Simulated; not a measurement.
Ionisation ladder of thorium, from Th XXVI to Th XXXV. Each ion is in the ground configuration listed by NIST, and IE = E(next ion) - E(this ion). Method: scalar-relativistic Kohn-Sham, SCAN, spin-polarised, spherical densities, finite nucleus; open shells are filled with parallel spins first (spin-orbit coupling, left out, can overturn this in heavy ions); meta-GGA in the generalised Kohn-Sham scheme; Fermi nuclear charge, rms radius 5.7848 fm; computed with a radial shooting solver on a logarithmic mesh with Libxc functionals.

| species | configuration | E (hartree) | IE, Delta-SCF (eV) | -e(HOMO) (eV) | HOMO | IE, NIST (eV) | kind | error (eV) |
|---|---|---|---|---|---|---|---|---|
| Th XXVI | [Kr] 4d10 4f14 5s2 5p3 | -26186.2412 | 747.91 | 733.36 | 5p up | 750 | theory | -2.1 |
| Th XXVII | [Kr] 4d10 4f14 5s2 5p2 | -26158.7562 | 778.48 | 763.44 | 5p up | 830 | theory | -51.5 |
| Th XXVIII | [Kr] 4d10 4f14 5s2 5p1 | -26130.1474 | 809.15 | 795.07 | 5p up | 870 | theory | -60.8 |
| Th XXIX | [Kr] 4d10 4f14 5s2 | -26100.4115 | 950.17 | 935.46 | 5s | 970 | theory | -19.8 |
| Th XXX | [Kr] 4d10 4f14 5s1 | -26065.4934 | 987.24 | 972.41 | 5s up | 1010 | theory | -22.8 |
| Th XXXI | [Kr] 4d10 4f14 | -26029.2131 | 1159.0 | 1129.9 | 4f | 1090 | theory | +69.0 |
| Th XXXII | [Kr] 4d10 4f13 | -25986.6190 | 1218.6 | 1189.0 | 4f down | 1160 | theory | +58.6 |
| Th XXXIII | [Kr] 4d10 4f12 | -25941.8373 | 1279.1 | 1249.0 | 4f down | 1240 | theory | +39.1 |
| Th XXXIV | [Kr] 4d10 4f11 | -25894.8329 | 1340.5 | 1310.0 | 4f down | 1310 | theory | +30.5 |
| Th XXXV | [Kr] 4d10 4f10 | -25845.5719 | 1402.7 | 1371.9 | 4f down | 1380 | theory | +22.7 |

Reference values: NIST Atomic Spectra Database (exp. = measured, semi-emp. = semi-empirical, theory = theoretical value adopted there). The ionisation energy per charge of the ion left behind rises most, in proportion, at Th XXXI ([Kr] 4d10 4f14), from 32.908 to 37.389 eV. Open shells are spherical and high-spin; term and fine-structure splittings are not resolved. Spin-orbit splitting is averaged out at the scalar-relativistic level.

Run times: 11 timed runs behind this took 0.17 to 2.7 s of wall time each (median 0.19 s), on one thread (processor not recorded).
